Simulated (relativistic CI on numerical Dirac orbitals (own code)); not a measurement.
**Calculated levels, Th³¹⁺**

Method of calculation: Dirac-Coulomb-Breit CI, KLI orbitals optimised for each configuration, model QED (radiative potential, 1s self-energy scaled to tabulated hydrogen-like ionisation energies), unscaled Slater integrals (own radial code, finite nucleus).

CI space (outside the closed core [Ar] 3d10): 4s2.4p6.4d10.4f13, 4s2.4p6.4d10.4f12.5s, 4s2.4p6.4d9.4f14, 4s2.4p6.4d10.4f11.5s2, 4s2.4p6.4d10.4f12.5p, 4s2.4p6.4d10.4f11.5s.5p, 4s2.4p6.4d10.4f11.5p2, 4s2.4p6.4d10.4f12.5d, 4s2.4p6.4d10.4f11.5s.5d, 4s2.4p5.4d10.4f14, 4s2.4p6.4d9.4f12.5s2, 4s2.4p6.4d9.4f13.5s, 4s2.4p6.4d10.4f11.5p.5d, 4s2.4p6.4d10.4f12.5f, 4s2.4p6.4d9.4f12.5s.5p, 4s2.4p6.4d10.4f12.6s, 4s.4p6.4d10.4f14, 4s2.4p6.4d10.4f11.5d2, 4s2.4p6.4d9.4f13.5p, 4s2.4p6.4d8.4f14.5s, 4s2.4p6.4d10.4f12.6p, 4s2.4p6.4d10.4f12.5g, 4s2.4p6.4d9.4f12.5p2, 4s2.4p6.4d10.4f12.6d, 4s2.4p6.4d8.4f14.5p, 4s2.4p5.4d10.4f12.5s2, 4s2.4p6.4d8.4f13.5s2, 4s2.4p6.4d9.4f13.5d, 4s2.4p6.4d10.4f12.7s, 4s2.4p6.4d8.4f14.5d, 4s2.4p5.4d10.4f13.5s, 4s2.4p5.4d9.4f14.5s, 4s2.4p6.4d9.4f13.6s. Levels of other configurations are missing.

| No. | Configuration | Term | J | E (cm⁻¹) | % | Landé g | jj configuration (%) |
| --- | --- | --- | --- | --- | --- | --- | --- |
| 41 | 4f12(3F).5p | 4G° | 5/2 | 1836082 | 28 | 1.051 | 4f5/2^5 4f7/2^7 5p1/2 (85) |
| 42 | 4f12(1I).5p | 2K° | 13/2 | 1846779 | 72 | 0.970 | 4f5/2^5 4f7/2^7 5p1/2 (96) |
| 43 | 4f12(1I).5p | 2H° | 11/2 | 1850402 | 64 | 1.037 | 4f5/2^5 4f7/2^7 5p1/2 (96) |
| 44 | 4f12(3P).5p | 4P° | 1/2 | 1853186 | 54 | 1.802 | 4f5/2^5 4f7/2^7 5p1/2 (99) |
| 45 | 4f12(3H).5p | 4I° | 9/2 | 1861952 | 47 | 0.851 | 4f5/2^4 4f7/2^8 5p1/2 (98) |
| 46 | 4f12(3P).5p | 4D° | 3/2 | 1865080 | 48 | 1.242 | 4f5/2^5 4f7/2^7 5p1/2 (99) |
| 47 | 4f12(3H).5p | 2G° | 7/2 | 1876184 | 41 | 0.901 | 4f5/2^4 4f7/2^8 5p1/2 (99) |
| 48 | 4f12(1D).5p | 2F° | 5/2 | 1905831 | 43 | 0.955 | 4f5/2^4 4f7/2^8 5p1/2 (90) |
| 49 | 4f12(1D).5p | 2D° | 3/2 | 1913075 | 38 | 1.063 | 4f5/2^4 4f7/2^8 5p1/2 (92) |
| 50 | 4f12(1S).5p | 2P° | 1/2 | 2002561 | 77 | 0.661 | 4f5/2^4 4f7/2^8 5p1/2 (91) |
| 51 | 4f12(3H).5p | 4I° | 15/2 | 2229796 | 96 | 1.191 | 4f7/2^6 5p3/2 (97) |
| 52 | 4f12(3H).5p | 2G° | 9/2 | 2239179 | 61 | 1.125 | 4f7/2^6 5p3/2 (95) |
| 53 | 4f12(3F).5p | 4G° | 11/2 | 2239748 | 47 | 1.171 | 4f7/2^6 5p3/2 (97) |
| 54 | 4f12(1G).5p | 2G° | 9/2 | 2252270 | 45 | 1.174 | 4f7/2^6 5p3/2 (99) |
| 55 | 4f12(3H).5p | 4H° | 13/2 | 2253363 | 68 | 1.176 | 4f7/2^6 5p3/2 (96) |
| 56 | 4f12(3F).5p | 2F° | 7/2 | 2254466 | 47 | 1.148 | 4f7/2^6 5p3/2 (98) |
| 57 | 4f12(1G).5p | 2F° | 5/2 | 2258494 | 43 | 1.010 | 4f7/2^6 5p3/2 (97) |
| 58 | 4f12(3F).5p | 4G° | 11/2 | 2264179 | 45 | 1.164 | 4f7/2^6 5p3/2 (97) |
| 59 | 4f12(1D).5p | 2D° | 5/2 | 2287027 | 47 | 1.135 | 4f7/2^6 5p3/2 (93) |
| 60 | 4f12(1D).5p | 2P° | 3/2 | 2293799 | 39 | 1.110 | 4f7/2^6 5p3/2 (89) |
| 61 | 4f12(3H).5p | 4G° | 7/2 | 2303874 | 31 | 1.102 | 4f5/2^5 4f7/2^7 5p3/2 (56) |
| 62 | 4f12(3H).5p | 4G° | 7/2 | 2306967 | 34 | 1.044 | 4f5/2^5 4f7/2^7 5p3/2 (53) |
| 63 | 4f12(3H).5p | 4I° | 13/2 | 2310364 | 69 | 1.099 | 4f5/2^5 4f7/2^7 5p3/2 (100) |
| 64 | 4f12(1D).5p | 2P° | 1/2 | 2311024 | 52 | 0.579 | 4f7/2^6 5p3/2 (88) |
| 65 | 4f12(3H).5p | 4G° | 9/2 | 2316197 | 38 | 1.056 | 4f5/2^5 4f7/2^7 5p3/2 (97) |
| 66 | 4f12(3H).5p | 4H° | 11/2 | 2327492 | 35 | 1.104 | 4f5/2^5 4f7/2^7 5p3/2 (98) |
| 67 | 4f12(3H).5p | 4G° | 5/2 | 2329202 | 39 | 0.939 | 4f5/2^5 4f7/2^7 5p3/2 (89) |
| 68 | 4f12(3H).5p | 2I° | 11/2 | 2331553 | 38 | 1.069 | 4f5/2^5 4f7/2^7 5p3/2 (99) |
| 69 | 4f12(3F).5p | 4D° | 5/2 | 2331823 | 39 | 1.098 | 4f5/2^5 4f7/2^7 5p3/2 (97) |
| 70 | 4f12(1G).5p | 2G° | 7/2 | 2333337 | 38 | 1.039 | 4f5/2^5 4f7/2^7 5p3/2 (93) |
| 71 | 4f12(3F).5p | 4F° | 7/2 | 2334176 | 32 | 1.077 | 4f5/2^5 4f7/2^7 5p3/2 (99) |
| 72 | 4f12(3H).5p | 2H° | 9/2 | 2334537 | 31 | 1.072 | 4f5/2^5 4f7/2^7 5p3/2 (99) |
| 73 | 4f12(3F).5p | 2D° | 3/2 | 2343042 | 54 | 0.828 | 4f5/2^5 4f7/2^7 5p3/2 (98) |
| 74 | 4f12(3F).5p | 4G° | 9/2 | 2346007 | 51 | 1.113 | 4f5/2^5 4f7/2^7 5p3/2 (99) |
| 75 | 4f12(3P).5p | 4P° | 5/2 | 2364370 | 41 | 1.221 | 4f5/2^5 4f7/2^7 5p3/2 (90) |
| 76 | 4f12(1S).5p | 2P° | 3/2 | 2368980 | 30 | 1.372 | 4f7/2^6 5p3/2 (87) |
| 77 | 4f12(1I).5p | 2H° | 9/2 | 2369339 | 87 | 0.918 | 4f5/2^5 4f7/2^7 5p3/2 (95) |
| 78 | 4f12(3P).5p | 2P° | 1/2 | 2372201 | 51 | 0.522 | 4f5/2^5 4f7/2^7 5p3/2 (80) |
| 79 | 4f12(1I).5p | 2K° | 15/2 | 2373451 | 96 | 1.068 | 4f5/2^5 4f7/2^7 5p3/2 (97) |
| 80 | 4f12(3F).5p | 4D° | 3/2 | 2377525 | 30 | 1.117 | 4f5/2^5 4f7/2^7 5p3/2 (78) |
| 81 | 4f12(3P).5p | 4D° | 7/2 | 2381038 | 49 | 1.177 | 4f5/2^5 4f7/2^7 5p3/2 (82) |
| 82 | 4f12(3H).5p | 4G° | 5/2 | 2392710 | 46 | 0.803 | 4f5/2^4 4f7/2^8 5p3/2 (89) |
| 83 | 4f12(1I).5p | 2I° | 11/2 | 2400033 | 53 | 0.983 | 4f5/2^4 4f7/2^8 5p3/2 (51) |
| 84 | 4f12(3H).5p | 4H° | 7/2 | 2404440 | 42 | 0.864 | 4f5/2^4 4f7/2^8 5p3/2 (94) |
| 85 | 4f12(3P).5p | 2S° | 1/2 | 2405989 | 38 | 1.632 | 4f5/2^5 4f7/2^7 5p3/2 (95) |
| 86 | 4f12(1I).5p | 2I° | 11/2 | 2406678 | 48 | 1.002 | 4f5/2^5 4f7/2^7 5p3/2 (50) |
| 87 | 4f12(3P).5p | 4D° | 5/2 | 2408712 | 59 | 1.295 | 4f5/2^5 4f7/2^7 5p3/2 (95) |
| 88 | 4f12(1I).5p | 2I° | 13/2 | 2411522 | 73 | 1.042 | 4f5/2^5 4f7/2^7 5p3/2 (96) |
| 89 | 4f12(3H).5p | 2H° | 9/2 | 2416064 | 39 | 0.941 | 4f5/2^4 4f7/2^8 5p3/2 (96) |
| 90 | 4f12(3P).5p | 4S° | 3/2 | 2418882 | 37 | 1.409 | 4f5/2^5 4f7/2^7 5p3/2 (94) |
| 91 | 4s2.4p6.4d10.4f11.5s2 | 4I° | 15/2 | 2419749 | 85 | 1.175 | 4f7/2^5 (91) |
| 92 | 4f12(1D).5p | 2D° | 5/2 | 2440728 | 42 | 1.062 | 4f5/2^4 4f7/2^8 5p3/2 (91) |
| 93 | 4f12(1D).5p | 2P° | 3/2 | 2440808 | 44 | 1.166 | 4f5/2^4 4f7/2^8 5p3/2 (84) |
| 94 | 4s2.4p6.4d10.4f11.5s2 | 2G° | 9/2 | 2453204 | 44 | 1.144 | 4f7/2^5 (97) |
| 95 | 4f12(1D).5p | 2F° | 7/2 | 2455869 | 47 | 1.139 | 4f5/2^4 4f7/2^8 5p3/2 (91) |
| 96 | 4s2.4p6.4d10.4f11.5s2 | 2H° | 11/2 | 2463557 | 54 | 1.121 | 4f7/2^5 (89) |
| 97 | 4f12(1D).5p | 2P° | 1/2 | 2467919 | 58 | 0.761 | 4f5/2^4 4f7/2^8 5p3/2 (84) |
| 98 | 4s2.4p6.4d10.4f11.5s2 | 2P° | 3/2 | 2472360 | 38 | 1.223 | 4f7/2^5 (96) |
| 99 | 4s2.4p6.4d10.4f11.5s2 | 4I° | 13/2 | 2492578 | 95 | 1.096 | 4f5/2^5 4f7/2^6 (96) |
| 100 | 4s2.4p6.4d10.4f11.5s2 | 2D° | 5/2 | 2507769 | 55 | 1.140 | 4f7/2^5 (83) |
| 101 | 4s2.4p6.4d10.4f11.5s2 | 2H° | 9/2 | 2522014 | 36 | 1.010 | 4f5/2^5 4f7/2^6 (95) |
| 102 | 4s2.4p6.4d10.4f11.5s2 | 4F° | 7/2 | 2525635 | 38 | 1.178 | 4f7/2^5 (70) |
| 103 | 4s2.4p6.4d10.4f11.5s2 | 4G° | 11/2 | 2530919 | 47 | 1.125 | 4f5/2^5 4f7/2^6 (83) |
| 104 | 4s2.4p6.4d10.4f11.5s2 | 4F° | 7/2 | 2535425 | 39 | 1.063 | 4f5/2^5 4f7/2^6 (87) |
| 105 | 4s2.4p6.4d10.4f11.5s2 | 4S° | 3/2 | 2538214 | 48 | 1.292 | 4f5/2^5 4f7/2^6 (97) |
| 106 | 4s2.4p6.4d10.4f11.5s2 | 2K° | 15/2 | 2544315 | 69 | 1.060 | 4f5/2^5 4f7/2^6 (87) |
| 107 | 4f12(1S).5p | 2P° | 3/2 | 2547461 | 70 | 1.317 | 4f5/2^4 4f7/2^8 5p3/2 (91) |
| 108 | 4s2.4p6.4d10.4f11.5s2 | 4G° | 9/2 | 2552611 | 67 | 1.163 | 4f5/2^5 4f7/2^6 (94) |
| 109 | 4s2.4p6.4d10.4f11.5s2 | 2D° | 5/2 | 2562357 | 45 | 1.163 | 4f5/2^5 4f7/2^6 (84) |
| 110 | 4s2.4p6.4d10.4f11.5s2 | 2P° | 1/2 | 2567469 | 83 | 0.548 | 4f5/2^5 4f7/2^6 (97) |

Energies count from the lowest computed level; ° marks odd parity. Percentages are summed over parent terms; the parents shown are those of the largest component, closed shells are left out there. Filled j subshells are mostly left out of the jj labels.

The mean weight of the leading LS term, summed over parents, in these 70 levels is 51 %, and that of the leading jj configuration (from the same eigenvectors) 90 %, so jj coupling describes them better and the LS labels are nominal.

At this charge energies of transitions that change n are usually good to better than 1 %, and those within a shell (Δn = 0) to a few per cent.

LS names give the leading component of a level, which can be under half, so a name can repeat, a term be missing and a line seem to break the LS rules.

Time and hardware: the run behind this took 13 s of wall time on one thread (processor not recorded).
